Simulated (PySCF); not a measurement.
Sn(vinyl)(SiH3)3, C2H12Si3Sn.
Z-matrix (Å and degrees, PBE0-D3(BJ)/def2-SVP geometry), rows numbered from 1:
```
Sn
C   1  2.1512
C   2  1.3352  1  123.13
H   2  1.0970  1  117.93  3  -179.84
H   3  1.0965  2  122.59  1     0.22
H   3  1.0970  2  121.70  1  -179.83
Si  1  2.5685  2  108.32  3   -55.31
H   7  1.4964  1  109.60  2    50.86
H   7  1.4956  1  111.05  2   -69.10
H   7  1.4959  1  110.47  2   170.29
Si  1  2.5665  2  109.78  3  -177.29
H  11  1.4960  1  110.41  2   -60.60
H  11  1.4955  1  109.92  2   179.72
H  11  1.4959  1  110.89  2    59.70
Si  1  2.5689  2  108.50  3    62.37
H  15  1.4964  1  109.84  2   -52.69
H  15  1.4960  1  110.51  2  -172.31
H  15  1.4958  1  110.85  2    67.24
```

Computed with PySCF, TDDFT B3LYP/def2-SVPD, vertical, gas phase, core orbitals frozen in the response, def2 core potentials past Kr. Spin–orbit coupling is left out.

Kohn–Sham orbitals with the atoms that hold most of them (Löwdin shares over 4%, at most four atoms; ? is withheld):

| orbital | ε (eV) | atoms |
| --- | --- | --- |
| HOMO-3 | -8.18 | C2 33%, C3 28%, Sn1 11%, Si15 6% |
| HOMO-2 | -7.82 | C2 32%, Sn1 21%, C3 12%, H4 6% |
| HOMO-1 | -7.36 | ? |
| HOMO | -7.03 | ? |
| LUMO | ? | C3 26%, C2 25%, Sn1 14%, Si7 6% |
| LUMO+1 | -0.62 | Si11 20%, Sn1 20%, Si7 14%, Si15 13% |
| LUMO+2 | -0.42 | Si7 21%, Si15 21%, Sn1 19%, H9 9% |

(1) Which atoms hold the HOMO, and with what shares?

(2) Which atoms hold the HOMO-1, and with what shares?

(3) What is the LUMO energy, and the HOMO–LUMO gap?

## Answers

(1) Sn1 (bonded to C and 3 Si) 21%; Si15 (bonded to Sn and 3 H) 18%; Si7 (bonded to Sn and 3 H) 16%; C3 (bonded to C and 2 H) 13%. By element: silicon 34% or more, tin 21%, carbon 13% or more.

(2) Sn1 (bonded to C and 3 Si) 29%; Si11 (bonded to Sn and 3 H) 28%; Si7 (bonded to Sn and 3 H) 12%; Si15 (bonded to Sn and 3 H) 8%. By element: silicon 47%, tin 29%.

(3) ε(LUMO) = -0.91 eV; the gap is 6.12 eV (0.2248 hartree).

**Question.** The HOMO–LUMO gap is 6.12 eV. Where does the response calculation put the lowest singlet, and from which orbitals?

**Answer.** S1 is at 5.55 eV (f = 0.079), 0.57 eV below the gap, made of HOMO→LUMO (83%). 

**Question.** Give energy, strength and leading configuration of S1 and S3, and follow the Löwdin shares of the leading atoms from the occupied to the empty orbital.

**Answer.** 
- S1 (5.55 eV, f 0.079), HOMO→LUMO (83%): Sn1 21% → 14%, Si15 18% → at most 7%, C3 13% → 26%, C2 at most 13% → 25%
- S3 (5.63 eV, f 0.0056), HOMO-1→LUMO (78%): Sn1 29% → 14%, Si11 28% → at most 7%, C3 at most 8% → 26%, C2 at most 8% → 25%

Löwdin shares depend on the basis, the more so with diffuse functions.

One conformer stands for the species.

Run time: the TDDFT B3LYP/def2-SVPD run behind this (18 atoms in its input) needed 99 s of wall time on one thread of Arm Neoverse V1, with a peak memory of 1.1 GiB. The host was shared with other jobs.
